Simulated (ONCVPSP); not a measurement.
**How hard is this Ra ONCV potential?**

Ra (Z = 88), optimised norm-conserving Vanderbilt (ONCV), made with ONCVPSP 4.0.1 (PBE, scalar-relativistic). Core [Xe] 4f14 5d10, reference 6s2 6p6 7s1.5 7p0.5. Waves: 6s+7s: rc 2.95 bohr, ncon 5, nbas 10, qcut 5.4 1/bohr, 2 projectors; 6p+7p: rc 3.35 bohr, ncon 3, nbas 6, qcut 4.4 1/bohr, 2 projectors; d scattering state at 0.14 Ha: rc 2.80 bohr, ncon 4, nbas 8, qcut 3.7 1/bohr, 3 projectors, debl 2.4 Ha. Local part: polynomial inside 2.05 bohr (lpopt 5, dvloc0 0 Ha). Core correction: Teter function, fcfact 2.25, rcfact 1.1.

In the d channel the program set the typed energies aside and used 0.050, 2.450, 4.850 Ha.

Task: For each optimised wave give the share of its norm inside rc, the residual kinetic energy above qcut (Ha) and the cutoffs (Ha) for errors of 10, 1, 0.1 and 0.01 mHa per electron.

Result:

```
         wave  norm inside rc  residual KE  10 mHa  1 mHa  0.1 mHa  0.01 mHa
           6s           0.978      5.5e-08     6.5    8.7     10.5      11.9
           7s           0.108      3.4e-08     4.9    7.8     10.0      11.6
           6p           0.946      8.8e-08     2.6    3.5      4.3       6.8
           7p           0.044      1.3e-08     1.7    2.7      3.8       6.3
d projector 1           0.078      5.8e-06     1.7    2.8      3.7       5.8
d projector 2           0.146      8.8e-04     4.5    6.8     21.1      36.6
d projector 3           0.140      2.9e-02     8.8   13.5     27.0      40.2
```

The occupied waves need 8.7 Ha and 11 Ha for 1 and 0.1 mHa. Note: no bound ghost flagged; GHOST(+) flagged for s at 71.2 eV.

Cost: the ONCVPSP run behind this needed 4.9 s (wall time) on one thread (processor not recorded).
